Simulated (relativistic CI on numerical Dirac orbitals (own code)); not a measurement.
**Hyperfine structure of Ac³⁰⁺, mass number 227**

Computed by Dirac-Coulomb-Breit CI, KLI orbitals optimised for each configuration, model QED (radiative potential, 1s self-energy scaled to tabulated hydrogen-like ionisation energies), unscaled Slater integrals (own radial code, finite nucleus).

CI space (outside the closed core [Ar] 3d10): 4s²4p⁶4d¹⁰4f¹³, 4s²4p⁶4d¹⁰4f¹²5s, 4s²4p⁶4d⁹4f¹⁴, 4s²4p⁶4d¹⁰4f¹¹5s², 4s²4p⁶4d¹⁰4f¹²5p, 4s²4p⁶4d¹⁰4f¹¹5s5p, 4s²4p⁶4d¹⁰4f¹¹5p², 4s²4p⁶4d¹⁰4f¹²5d, 4s²4p⁶4d¹⁰4f¹¹5s5d, 4s²4p⁵4d¹⁰4f¹⁴, 4s²4p⁶4d⁹4f¹²5s², 4s²4p⁶4d¹⁰4f¹²6s, 4s4p⁶4d¹⁰4f¹⁴, 4s²4p⁶4d⁹4f¹³5p, 4s²4p⁶4d⁸4f¹⁴5s, 4s²4p⁶4d¹⁰4f¹²5g. Levels of other configurations are missing.

Nuclear spin I = 3/2, μ = 1.1 μN, Q = 1.74 b (tables of Stone and Pyykkö). The electronic factors are computed for point nuclear moments, without core polarisation or the Bohr-Weisskopf and QED corrections.

```csv
Level,E (cm⁻¹),A (MHz),B (MHz)
4s²4p⁶4d¹⁰4f¹³ ²F°7/2,0,3294,-17000
4s²4p⁶4d¹⁰4f¹³ ²F°5/2,74113,6176,-15400
4s²4p⁶4d¹⁰4f¹²5s ⁴H13/2,1067798,69610,-18100
4s²4p⁶4d¹⁰4f¹²5s ²H11/2,1079714,-60250,-17100
4s²4p⁶4d¹⁰4f¹²5s ⁴F9/2,1082450,98870,2280
4s²4p⁶4d¹⁰4f¹²5s ⁴H9/2,1142892,-53840,-13900
4s²4p⁶4d¹⁰4f¹²5s ⁴H11/2,1144099,80070,-16300
4s²4p⁶4d¹⁰4f¹²5s ⁴F7/2,1154234,-2323,-1990
```

Levels with J = 0, under 50 % of one LS term, or S terms without an open s electron are left out. Small factors come from cancelling terms and can be off by tens of per cent or more.

At this charge energies of transitions that change n are usually good to better than 1 %, and those within a shell (Δn = 0) to a few per cent.

(1) Give the hyperfine levels of 4s²4p⁶4d¹⁰4f¹³ ²F°7/2 relative to its centre of gravity.

## Answers

(1) With K = F(F + 1) − I(I + 1) − J(J + 1), E = AK/2 + B[¾K(K + 1) − I(I + 1)J(J + 1)]/[2I(2I − 1)J(2J − 1)]: F = 2: -31330, F = 3: -9319, F = 4: 8707, F = 5: 13050 MHz.

LS names give the leading component of a level, which can be under half, so a name can repeat, a term be missing and a line seem to break the LS rules.

The run behind this took 3.2 s of wall time on one thread (processor not recorded).
